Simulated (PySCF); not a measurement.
CH₄BeOS. Atoms are numbered in the order given.

```xyz
8

Be    -0.5999     0.5659     0.7029
O     -1.5863     1.4970     1.0959
H     -2.5134     1.5226     1.3195
S      0.7498    -0.6693     0.1866
C      0.6245    -0.5625    -1.6387
H     -0.3544    -0.9058    -1.9997
H      1.3963    -1.2279    -2.0483
H      0.8181     0.4555    -2.0028
```

Coordinates come from a PBE0-D3(BJ)/def2-SVP optimisation. Other conformers were not sampled.

Calculation: M06-2X/def2-TZVPD (PySCF).

Mulliken values depend strongly on the basis, most of all with diffuse functions as here. Atomic charges (e):

```
atom    IAO  Mulliken  meta-Löwdin
----  -----  --------  -----------
Be1       ?      0.00         1.37
O2        ?     -0.31        -1.13
H3     0.39      0.41         0.36
S4    -0.65     -0.15        -0.59
C5    -0.49     -0.73        -0.39
H6        ?      0.26         0.12
H7        ?      0.24         0.13
H8        ?      0.27         0.12
```

### Question
Some entries are withheld; supply them. (An estimate is asked for; the answer gives what the named calculation found.)

### Answer

- Be1, IAO: 1.52
- O2, IAO: -1.23
- H6, IAO: 0.15
- H7, IAO: 0.16
- H8, IAO: 0.15
